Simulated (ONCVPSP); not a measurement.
## Logarithmic derivatives: Pt (Z = 78), ONCV

```json
{
  "Element": "platinum",
  "Generator": "ONCVPSP 4.0.1",
  "Type": "optimised norm-conserving Vanderbilt (ONCV)",
  "Functional": "PBE",
  "Relativity": "scalar-relativistic",
  "Frozen core": "[Kr] 4d10",
  "Valence charge": "32",
  "Reference configuration": "4f13.5 5s2 5p6 5d9.5 6s1",
  "Partial waves": "5s+6s: rc 1.65 bohr, ncon 4, nbas 7, qcut 8.5 1/bohr, 2 projectors; 5p: rc 1.55 bohr, ncon 5, nbas 9, qcut 8.7 1/bohr, 2 projectors, debl 1.4 Ha; 5d: rc 2.35 bohr, ncon 4, nbas 8, qcut 7.4 1/bohr, 2 projectors, debl 3.6 Ha; 4f: rc 0.75 bohr, ncon 4, nbas 8, qcut 19.8 1/bohr, 3 projectors, debl 2.6 Ha",
  "Local potential": "polynomial inside 0.60 bohr (lpopt 5, dvloc0 -1 Ha)",
  "Core correction": "none"
}
```

In the p channel the program set the typed energies aside and used -2.107, 0.250 Ha. In the f channel the program set the typed energies aside and used -2.771, 0.250, 2.850 Ha.

The phase is arctan(r·R′/R) of the radial function R(r), unwrapped; energies in Ha, scanned from -5 to 5 Ha. A pole is an energy at which the radial function vanishes at the test radius. The pseudo phase is shifted by a multiple of π to meet the all-electron one at the reference energy, and phase errors are pseudo minus all-electron; the curves can meet again beyond the range given. Levels narrower than the energy grid can be missing from the lists of poles.

Problem. For each channel, where are the poles, and over which energies does the pseudopotential scatter like the atom?

Solution.

```tsv
channel	radius (bohr)	reference energy (Ha)	poles, all-electron	poles, pseudo	unbroken range about the reference energy with phases within 0.05 rad	phase error 1 Ha above the reference energy (rad)
s	1.67	-0.21	-3.54	-3.54	the whole range	-0.001
p	1.58	-2.11	-1.26	-1.26	the whole range	-0.000
d	2.38	-0.24	0.04, 3.96	0.04, 3.97	the whole range	+0.001
f	0.76	-2.77	-0.25	-0.25	the whole range	-0.000
```

Note: ghosts flagged at negative energy: s at -818.6 eV, p at -229.3 eV, d at -382.5 eV; GHOST(+) flags only above 600 eV. A true bound ghost makes a file unfit for plane-wave use.

Phases in the f channel:

| E (Ha) | all-electron | pseudo |
| --- | --- | --- |
| -4.96 | -0.221 | -0.221 |
| -4.48 | -0.523 | -0.523 |
| -4.00 | -0.786 | -0.786 |
| -3.52 | -0.992 | -0.992 |
| -3.04 | -1.147 | -1.147 |
| -2.56 | -1.264 | -1.264 |
| -2.08 | -1.355 | -1.355 |
| -1.60 | -1.427 | -1.427 |
| -1.12 | -1.486 | -1.486 |
| -0.64 | -1.535 | -1.535 |
| -0.16 | -1.578 | -1.578 |
| 0.32 | -1.616 | -1.616 |
| 0.80 | -1.651 | -1.651 |
| 1.28 | -1.683 | -1.683 |
| 1.76 | -1.713 | -1.713 |
| 2.24 | -1.743 | -1.743 |
| 2.72 | -1.772 | -1.772 |
| 3.20 | -1.801 | -1.801 |
| 3.68 | -1.830 | -1.830 |
| 4.16 | -1.861 | -1.861 |
| 4.64 | -1.894 | -1.894 |

Run time: the ONCVPSP run behind this took 6.7 s (wall time) on one thread (processor not recorded).
